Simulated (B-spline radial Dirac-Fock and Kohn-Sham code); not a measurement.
Mα1 (M5-N7) energies across the elements Ra to No

These are calculated numbers from an atomic code on a B-spline grid; the model is Dirac-Fock (average of configuration) total-energy differences with a finite nucleus, the Breit interaction including its frequency dependence, and self-energy and vacuum-polarisation corrections. Free neutral atoms. Correlation energy is missing from these numbers.

```tsv
Z	element	energy (eV)	wavelength (Å)
88	Ra	2828.6	4.3832
89	Ac	2913.1	4.2561
90	Th	2998.8	4.1344
91	Pa	3085.6	4.0182
92	U	3173.6	3.9067
93	Np	3262.8	3.7999
94	Pu	3353.2	3.6975
95	Am	3444.8	3.5991
96	Cm	3537.7	3.5047
97	Bk	3631.7	3.4140
98	Cf	3726.9	3.3267
102	No	4119.5	3.0097
```

Question: How well does Moseley's law, √E linear in Z, describe these energies?

Answer: A straight-line fit gives √(E/eV) = 0.7857·(Z − 20.30). The slope squared is 0.0454 Ry, against 0.0486 Ry for a hydrogen-like ion. The residuals, fit less computed, are Ra +0.5, Ac +0.3, Th 0.0, Pa -0.1, U -0.2, Np -0.3, Pu -0.3, Am -0.3, Cm -0.3, Bk -0.2, Cf -0.1, No +0.9 eV.
